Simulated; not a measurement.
A nudged elastic band was laid between two geometries of GaH₃ (4 atoms, charge 0, multiplicity 1).

These are results of an electronic-structure code, RKS revPBE-D4/def2-mTZVP, not measurements.

```yaml
movable_images: 7
climbing_image: yes
spring: 5.0 eV/Å²
optimiser: quadratic models (default)
start_path: through a guess of the saddle point
force_threshold: 0.05 eV/Å
iteration_limit: 60
end_points: relaxed
```

First end point:

```xyz
4
Properties=species:S:1:pos:R:3
Ga 0.394 0.000 0.228
H 0.395 0.000 1.813
H 1.768 0.000 -0.564
H -0.978 0.000 -0.565
```

Last end point:

```xyz
4
Properties=species:S:1:pos:R:3
Ga -0.059 0.000 -1.297
H 1.078 0.000 1.286
H 1.737 0.000 0.922
H -1.177 0.000 0.001
```

Which bonds break or form, and what moves?

Bonds broken: Ga1–H2, Ga1–H3. Bonds formed: H2–H3. GaH3 becomes GaH + H2.

Give the energies along the band, and the barrier.

The run converged. The highest image is number 4 of 0 to 8, 2.27 eV above the first end and 1.60 eV above the last; the last end lies 0.66 eV above the first. A vibrational analysis at the climbing image gives one clearly imaginary mode, 938i cm⁻¹: a first-order saddle point. The orbitals stay closed-shell, which can raise the energy where a bond breaks towards radicals; this wasn't checked here.

```csv
image,path coordinate (Å),energy (eV),Ga1–H2 (Å),Ga1–H3 (Å),H2–H3 (Å)
0,0.00,0.00,1.59,1.59,2.74
1,0.37,0.22,1.57,1.57,2.50
2,0.73,0.88,1.58,1.54,2.20
3,1.10,1.82,1.69,1.53,1.90
4,1.46,2.27,1.88,1.58,1.61
5,1.81,1.85,1.98,1.69,1.20
6,2.16,0.89,2.17,1.97,0.83
7,2.51,0.68,2.51,2.43,0.76
8,2.87,0.66,2.82,2.85,0.75
```

What is the geometry of the highest image?


```xyz
4
Properties=species:S:1:pos:R:3
Ga 0.420 0.000 -0.582
H 0.492 0.000 1.300
H 1.744 0.000 0.284
H -1.077 0.000 -0.091
```

What are the harmonic wavenumbers there?

938i, 313, 730, 918, 1902, 1940 cm⁻¹.

Run time: 53 s on 1 thread of Arm Neoverse V1, on a shared host, peak memory 0.089 GiB.
